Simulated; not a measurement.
The gradient vanishes at this geometry of CH5 (charge -1), reached from a start meant as [CH5]−, here in pieces CH4 + H.

```xyz
6

C     -0.4404     0.0000    -0.0002
H     -0.0368     0.0000     1.0197
H      2.6824     0.0000     0.0009
H     -0.0381     0.8835    -0.5106
H     -1.5492     0.0000     0.0007
H     -0.0381    -0.8835    -0.5106
```
Charge -1, spin multiplicity 1.

Minimum or saddle, according to PBE-D3(BJ)/def2-TZVPD, restricted?

Saddle of order 2, 136i, 135i cm⁻¹. Harmonic wavenumbers (cm⁻¹): 136i, 135i, 320, 1245, 1245, 1247 (the lowest ones). The lowest imaginary mode moves mainly H2, H3, H5, H4, H6. Stepping along the imaginary modes and relaxing lowers the energy by 3.31 kcal/mol: the bonds are kept (pieces CH4 + H), in a shape that is tetrahedral (that point against this one: another conformation or arrangement), and the point group is then C3v (minimum). The finite-difference Hessian keeps the D3 coordination weights fixed. Which piece holds the charge is not read from the run.
